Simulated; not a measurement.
Computed with an electronic-structure code on PBE0-D4/def2-TZVP structures; ΔE is electronic, products minus reactants. CBS: MP2 limit from def2 TZ/QZ plus the TZ coupled-cluster correction, frozen cores. DFT in def2-TZVPP. B3LYP here is the variant with VWN-RPA as its local correlation; programs differ in this. For Ga outer-core shells are correlated without core-valence functions, which leaves a few kJ/mol of doubt a bond. Scalar relativity is left out up to krypton.

Reaction (ligand exchange at a Ga–N bond): `C[N](C)[GaH2]` + silanol → `[SiH3][O][GaH2]` + dimethylamine

```csv
level,ΔE (kcal/mol),difference from CCSD(T)/CBS
PBE-D4,-5.2,0.7
PBE0-D4,-6.6,-0.7
B3LYP-D4,-7.2,-1.3
r2SCAN0-D4,-7.6,-1.7
BHLYP-D4,-9.0,-3.1
BLYP,-7.6,-1.7
RPA@PBE/def2-TZVPP,-6.4,-0.5
CCSD(T)/def2-SVP,-7.5,-1.6
HF/def2-TZVPP,-13.0,-7.1
HF/CBS(def2),-13.4,-7.5
CCSD(T)/CBS,-5.9,0
```

What do rigid-rotor, harmonic-oscillator terms from PBE0-D4/def2-TZVP frequencies (298.15 K, 1 bar) make of the CCSD(T)/CBS value? (Best estimate.)

Computed: ΔZPE = +0.7 kcal/mol, ΔH = -5.1 kcal/mol, ΔS = 21 J/(mol·K), ΔG = -6.7 kcal/mol.

Largest T1 diagnostic among the species: 0.015.

From r2SCAN to r2SCAN0 (25 % exact exchange), in def2-TZVPP and without D4, ΔE moves by −0.8 kcal/mol. In def2-TZVPP, CCSD(T) changes the Hartree–Fock value by +6.4 kcal/mol (the triples alone add +0.9 kcal/mol) and MP2 changes it by +7.0 kcal/mol. The D4 term adds +1.1 kcal/mol with B3LYP and +0.6 kcal/mol with PBE0; it sums over pairs of atoms, weighted by their polarisabilities, and B3LYP, whose exchange is more repulsive, gets the larger term.

CCSD(T)/CBS has its own doubt, a few kJ/mol and more with outer-core shells, so smaller differences from it don't rank the levels.

Wall-clock times of runs on species here (6 to 12 atoms): CCSD(T)/def2-SVP single point (4 runs), 0.4 to 8 s each; PBE0-D4/def2-TZVPP single point (4 runs), 1 to 3.2 s each; r2SCAN0-D4/def2-TZVPP single point (4 runs), 1.9 to 5.5 s each; PBE0-D4/def2-TZVP vibrational analysis (4 runs), 22 s to 2.8 min each. They ran on 2 to 4 threads of Arm Neoverse V1 or Arm Neoverse V2 (where recorded). Some hosts were shared with other jobs. The program was a development build.
